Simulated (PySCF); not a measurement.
The PySCF input:
```python
from pyscf import gto, scf, dft

mol = gto.M(
    atom='''
C     0.68555475    0.02506030   -0.03326015
O    -0.67125356   -0.12186477   -0.00544343
H    -1.09819889    0.73923507   -0.05875489
H     1.12820553    0.97457786    0.20251259
H     1.22669342   -0.88925661    0.09935069
''',
    basis='pcseg-1',
    spin=1,
    verbose=3,
)

mf = dft.UKS(mol)
mf.xc = 'camb3lyp'
mf = mf.density_fit(auxbasis='def2-universal-jkfit')
mf.kernel()
```

Question: What does this run give for the <S^2>, Mulliken (on the basis functions themselves) charges in atom order, total energy, number of basis functions, nuclear repulsion energy, dipole moment?

Answer: 
```json
{
 "<S^2>": "0.753",
 "Mulliken (on the basis functions themselves) charges in atom order": "C1 -0.05, O2 -0.37, H3 0.23, H4 0.08, H5 0.10",
 "total_energy": "-114.9894 Eh",
 "number_of_basis_functions": "43",
 "nuclear_repulsion_energy": "35.3490 Eh",
 "dipole_moment": "1.61 D"
}
```

These values belong to the state on which the SCF converged, which isn't shown to be the lowest.
